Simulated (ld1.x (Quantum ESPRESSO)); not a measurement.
## Which change was made? (Np, TM)

neptunium (Np), norm-conserving Troullier–Martins (Kleinman–Bylander form), made with ld1.x (Quantum ESPRESSO) 7.5 (PBE, scalar-relativistic). Core [Xe] 4f14 5d10 6s2, reference 5f4 6p6 6d1 7s2 7p0. Waves: 7s (bound): rc 3.30 bohr; 6p (bound): rc 2.00 bohr; 6d (bound): rc 2.60 bohr; 5f (bound): rc 1.35 bohr. Local part: all-electron potential smoothed inside 1.20 bohr (lloc = -1). Core correction: a·sin(br)/r model core inside 1.00 bohr.

Cutoffs, loose and tight: the cutoffs (Ry, on a coarse ladder) from which the occupation-weighted sum of valence levels, in a spherical-Bessel basis at the reference potential, stays within 10 and 1 mRy of its value at 400 Ry. They do not see the model core or the augmentation charge, which bear on the density cutoff. Test errors are all-electron minus pseudo excitation energies from the reference, over the configurations 5f4 6p6 6d1 7s1 7p0; 5f4 6p6 6d1 7s0 7p0; 5f4 6p6 6d0 7s0 7p0; 5f4 6p6 6d0 7s2 7p0; 5f3 6p6 6d2 7s2 7p0; 5f3 6p6 6d2 7s1 7p0; 5f3 6p6 6d0 7s0 7p0; variants that change the core or the reference have their own tests. The largest error is taken over the tests solved by every variant that gives reliable tests at all, those not shown here included: 5f3 6p6 6d0 7s0 7p0; 5f4 6p6 6d0 7s0 7p0; 5f4 6p6 6d0 7s2 7p0; 5f4 6p6 6d1 7s1 7p0.

The base gives: outcome: generated; cutoff, loose: 120 Ry; cutoff, tight: 140 Ry; bound ghosts: s, p, d; largest test error (meV): +123.

Task: After one change the result is: outcome: generated; cutoff, loose: 160 Ry; cutoff, tight: 180 Ry; bound ghosts: s, p, d; largest test error (meV): +124. Which change was it?
A. wave 5f (bound): rc 1.35 bohr becomes 5f (bound): rc 1.10 bohr
B. local potential all-electron potential smoothed inside 3.96 bohr (lloc = -1)
C. type ultrasoft; waves now 7s (bound): rcut 2.85, rcutus 3.30 bohr; 7s channel at 0.05 Ry: rcut 2.85, rcutus 3.30 bohr; 6p (bound): rc 2.00 bohr; 7p (bound): rc 2.00 bohr; 6d (bound): rcut 2.25, rcutus 2.60 bohr; 6d channel at 0.3 Ry: rcut 2.25, rcutus 2.60 bohr; 5f (bound): rcut 1.15, rcutus 1.35 bohr; 5f channel at 0.25 Ry: rcut 1.15, rcutus 1.35 bohr; local potential all-electron potential smoothed inside 3.00 bohr (lloc = -1); augmentation PSQ, inside the norm-conserving radii

Result: A. The others give: local potential all-electron potential smoothed inside 3.96 bohr (lloc = -1) → outcome: generated; cutoff, loose: 120 Ry; cutoff, tight: 140 Ry; bound ghosts: none; largest test error (meV): -158 | type ultrasoft; waves now 7s (bound): rcut 2.85, rcutus 3.30 bohr; 7s channel at 0.05 Ry: rcut 2.85, rcutus 3.30 bohr; 6p (bound): rc 2.00 bohr; 7p (bound): rc 2.00 bohr; 6d (bound): rcut 2.25, rcutus 2.60 bohr; 6d channel at 0.3 Ry: rcut 2.25, rcutus 2.60 bohr; 5f (bound): rcut 1.15, rcutus 1.35 bohr; 5f channel at 0.25 Ry: rcut 1.15, rcutus 1.35 bohr; local potential all-electron potential smoothed inside 3.00 bohr (lloc = -1); augmentation PSQ, inside the norm-conserving radii → outcome: failed: chargeps: negative rho.

Timing: 4 timed runs behind this (1 unconverged or failed) lasted 0.82 to 3.6 s of wall time each, on one thread (processor not recorded).
